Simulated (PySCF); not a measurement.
**Removal energies of Rf⁹⁴⁺ from EOM-IP-GCCSD**

Reference: closed-shell Rf⁹⁴⁺, [Ne]; one electron is removed. Calculated with PySCF 2.14, two-component X2C-1e with screened spin-orbit coupling, an uncontracted even-tempered set (16 s from 25 bohr⁻², ratio 2.6; 14 p from 33 bohr⁻², ratio 2.6; 6 d from 33 bohr⁻², ratio 2.8; 3 f from 670 bohr⁻², ratio 2.8); frozen 1s2; the 44 highest virtual spinors dropped; of the others 52 kept and the rest restored at second order. No Breit or QED terms. Binding energies in eV.

```json
{"level": "2s1/2", "Koopmans": "41346.2"}
{"level": "2p1/2", "Koopmans": "40505.2"}
{"level": "2p3/2", "Koopmans": "33124.0"}
```

(1) How does correlation move these levels?

For comparison, the ionisation energy of Rf⁹⁴⁺ is 33100 ± 400 eV (theoretical estimate listed by NIST; NIST Atomic Spectra Database, ionization energies).

Answers

(1) 2s1/2: second order 41341.5, EOM-CCSD 41341.5; 2p1/2: second order 40500.5, EOM-CCSD 40500.5; 2p3/2: second order 33122.3, EOM-CCSD 33122.4.
